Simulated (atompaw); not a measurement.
# Logarithmic derivatives: Pu (Z = 94), PAW (atompaw)

plutonium (Pu), PAW, made with atompaw 4.2.0.5 (LDA (PW92), non-relativistic). Core [Rn], reference 5f5 6d1 7s2 7p0. Waves: 7s (bound): rc 3.00 bohr; 7s channel at 2.2 Ry: rc 3.00 bohr; 7p (bound, empty): rc 3.00 bohr; 7p channel at 4.4 Ry: rc 3.00 bohr; 6d (bound): rc 3.00 bohr; 6d channel at 1.95 Ry: rc 3.00 bohr; 5f (bound): rc 1.55 bohr; 5f channel at 1.75 Ry: rc 1.55 bohr. Local part: bessel scheme, radius 2.25 bohr. Core correction: smooth core density matched at 2.50 bohr. Augmentation charge: gaussian compensation charge, radius 2.85 bohr; PAW radius 3.00 bohr; waves and projectors: custom polynom2 7 10 vanderbiltortho.

The phase is arctan(r·u′/u) with u = r·R(r), unwrapped; energies in Ry, scanned from -3 to 5 Ry. A pole is an energy at which the radial function vanishes at the test radius. The pseudo phase is shifted by a multiple of π to meet the all-electron one at the reference energy, and phase errors are pseudo minus all-electron; the curves can meet again beyond the range given. Levels narrower than the energy grid can be missing from the lists of poles. Where the grid stepped over a known ghost or core level, its pole and its step of π were put in at the level’s energy.

Task: For each channel, where are the poles, and over which energies does the pseudopotential scatter like the atom?

Result:

```csv
channel,radius (bohr),reference energy (Ry),"poles, all-electron","poles, pseudo",unbroken range about the reference energy with phases within 0.05 rad,phase error 1 Ry above the reference energy (rad)
s,3.01,-0.27,"-2.67, 3.25","-2.17, 3.21",-2.0 to 4.2,-0.002
p,3.01,-0.11,"-1.47, 4.32","-0.24, 4.32",-0.2 to 0.4,+0.222
d,3.01,-0.29,0.59,0.59,below 3.1,+0.001
f,3.01,-0.92,"-0.88, 3.45","-0.88, 3.49",the whole range,+0.001
```

Note: ghost states, extra bound levels that the all-electron valence spectrum of the same l lacks: s at -30.6 eV, p at -3.2 eV. A true bound ghost makes a file unfit for plane-wave use.

Phases in the f channel:

| E (Ry) | all-electron | pseudo |
| --- | --- | --- |
| -3.00 | 1.389 | 1.389 |
| -2.52 | 1.373 | 1.374 |
| -2.04 | 1.352 | 1.353 |
| -1.56 | 1.318 | 1.318 |
| -1.08 | 1.162 | 1.163 |
| -0.60 | -1.796 | -1.795 |
| -0.12 | -1.889 | -1.888 |
| 0.36 | -2.006 | -2.005 |
| 0.84 | -2.269 | -2.267 |
| 1.32 | -3.127 | -3.125 |
| 1.80 | -4.155 | -4.155 |
| 2.28 | -4.479 | -4.478 |
| 2.76 | -4.611 | -4.609 |
| 3.24 | -4.687 | -4.684 |
| 3.72 | -4.743 | -4.737 |
| 4.20 | -4.794 | -4.782 |
| 4.68 | -4.851 | -4.830 |

The phases are scanned on a grid, which can step over a narrow ghost, so a range of agreement may be shorter than given.

Cost: the atompaw run behind this took 2.5 s of wall time on one thread (processor not recorded).
